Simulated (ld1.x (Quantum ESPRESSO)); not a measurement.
**Logarithmic derivatives: germanium (Ge), PAW**

Ge (Z = 32), PAW, made with ld1.x (Quantum ESPRESSO) 7.5 (PBEsol, scalar-relativistic). Core [Ar], reference 3d10 4s2 4p2. Waves: 4s (bound): rcut 1.50, rcutus 1.95 bohr; 4s channel at 2 Ry: rcut 1.50, rcutus 1.95 bohr; 4p (bound): rcut 1.55, rcutus 1.90 bohr; 4p channel at 0.4 Ry: rcut 1.55, rcutus 1.90 bohr; 3d (bound): rcut 0.70, rcutus 0.85 bohr; 3d channel at -1.05 Ry: rcut 0.70, rcutus 0.85 bohr. Local part: all-electron potential smoothed inside 0.65 bohr (lloc = -1). Core correction: Bessel-smoothed model core, default radius (core density twice the valence density). Augmentation charge: BESSEL, radius 0.80 bohr.

The phase is arctan(r·u′/u) with u = r·R(r), unwrapped; energies in Ry, scanned from -4 to 5 Ry. A pole is an energy at which the radial function vanishes at the test radius. The pseudo phase is shifted by a multiple of π to meet the all-electron one at the reference energy, and phase errors are pseudo minus all-electron; the curves can meet again beyond the range given. Levels narrower than the energy grid can be missing from the lists of poles.

Q: For each channel, where are the poles, and over which energies does the pseudopotential scatter like the atom?

A:

| channel | radius (bohr) | reference energy (Ry) | poles, all-electron | poles, pseudo | unbroken range about the reference energy with phases within 0.05 rad | phase error 1 Ry above the reference energy (rad) |
| --- | --- | --- | --- | --- | --- | --- |
| s | 2.15 | -0.86 | 1.31 | 1.31 | the whole range | -0.000 |
| p | 2.15 | -0.29 | 2.73 | 2.72 | the whole range | -0.000 |
| d | 2.15 | -2.15 | -2.08 | -2.08 | the whole range | -0.000 |

Note: ghost state, extra bound levels that the all-electron valence spectrum of the same l lacks: p at -152.7 eV (s not tested). A true bound ghost makes a file unfit for plane-wave use. Its overlap operator is not positive definite in a basis up to 400 Ry (lowest eigenvalue s -0.25), so the file is unfit for use: the generalised eigenproblem breaks down once the basis is large enough, and its test numbers describe a broken file.

Phases in the s channel:

```
E (Ry)  all-electron  pseudo
 -4.00         1.268   1.268
 -3.52         1.232   1.231
 -3.04         1.179   1.179
 -2.56         1.096   1.096
 -2.08         0.947   0.946
 -1.60         0.618   0.618
 -1.12        -0.155  -0.155
 -0.64        -0.932  -0.932
 -0.16        -1.265  -1.265
  0.32        -1.419  -1.419
  0.80        -1.507  -1.507
  1.28        -1.567  -1.567
  1.76        -1.614  -1.614
  2.24        -1.653  -1.653
  2.72        -1.691  -1.691
  3.20        -1.730  -1.730
  3.68        -1.773  -1.774
  4.16        -1.827  -1.829
  4.64        -1.900  -1.905
```

Run time: the calculation behind this took 3.9 s on one thread (processor not recorded).
